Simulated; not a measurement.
Charge is removed step by step from the 3p down level of V2+, starting from [Ne] 3s2 3p(up 3, down 3) 3d3. Level of theory: non-relativistic Kohn-Sham, r2SCAN, spin-polarised, spherical densities, point nucleus; open shells are filled with parallel spins first; meta-GGA in the generalised Kohn-Sham scheme (a radial shooting solver on a logarithmic mesh with Libxc functionals). At the starting occupation the eigenvalue is -59.207 eV. Estimate the energy to remove one whole electron from this level, the eigenvalue at the end, and how far E(n) bends from a straight line.

Answer. Delta-SCF 67.149 eV; final eigenvalue -75.379 eV; the deviation from the straight line is -2.025 eV at 0.5 electron removed, the largest on the grid computed. Slater's transition state (half an electron removed) gives 67.077 eV. Integrating minus the eigenvalue over the occupation (Janak's theorem) gives 67.149 eV. The mean slope of the eigenvalue, de/dn, is 16.2 eV per electron.

Time and hardware: 11 timed runs behind this took 0.13 to 0.16 s of wall time each (median 0.15 s), on one thread (processor not recorded).
